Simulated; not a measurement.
Th26+, 64 electrons, occupied as [Kr] 4d10 4f14 5s2 5p2. Method: scalar-relativistic Kohn-Sham, PBE, spin-unpolarised, spherical densities, point nucleus; computed with a radial shooting solver on a logarithmic mesh with Libxc functionals.

Unscreened Slater integrals over Kohn-Sham orbitals (hartree). Empty in this configuration: 5d.

integral     value
F0(5p,5p)   1.2754
F2(5p,5p)  0.68862
F0(5p,5s)   1.3248
G1(5p,5s)  0.88740
F0(5p,4f)   1.5532
F2(5p,4f)  0.51723
G2(5p,4f)  0.16223
G4(5p,4f)  0.15124
F0(5p,4d)   1.5492
F2(5p,4d)  0.52624
G1(5p,4d)  0.14920
G3(5p,4d)  0.15244
F0(5p,5d)   1.2216
F2(5p,5d)  0.64776
G1(5p,5d)  0.81562
G3(5p,5d)  0.52109
F0(5s,5s)   1.3840
F0(5s,4f)   1.6569
G3(5s,4f)  0.19779
F0(5s,4d)   1.6523
G2(5s,4d)  0.19633
F0(5s,5d)   1.2627
G2(5s,5d)  0.59890
F0(4f,4f)   2.5321
F2(4f,4f)   1.3127
F4(4f,4f)  0.84924
F6(4f,4f)  0.61889
F0(4f,4d)   2.4784
F2(4f,4d)   1.2368
F4(4f,4d)  0.80279
G1(4f,4d)   1.3516
G3(4f,4d)  0.90141
G5(4f,4d)  0.65297
F0(4f,5d)   1.4601
F2(4f,5d)  0.45163
F4(4f,5d)  0.23189
G1(4f,5d)  0.13365
G3(4f,5d)  0.14341
G5(4f,5d)  0.12121
F0(4d,4d)   2.4613
F2(4d,4d)   1.2567
F4(4d,4d)  0.84919
F0(4d,5d)   1.4565
F2(4d,5d)  0.45845
F4(4d,5d)  0.23332
G0(4d,5d)  0.11344
G2(4d,5d)  0.14238
G4(4d,5d)  0.12226
F0(5d,5d)   1.1763
F2(5d,5d)  0.62494
F4(5d,5d)  0.43340

Derived for the open shells (J is the average intra-shell exchange parameter used in DFT+U). 5p: J = F2/5 = 0.1377 hartree.

The calculation behind this took 0.16 s on one thread (processor not recorded).
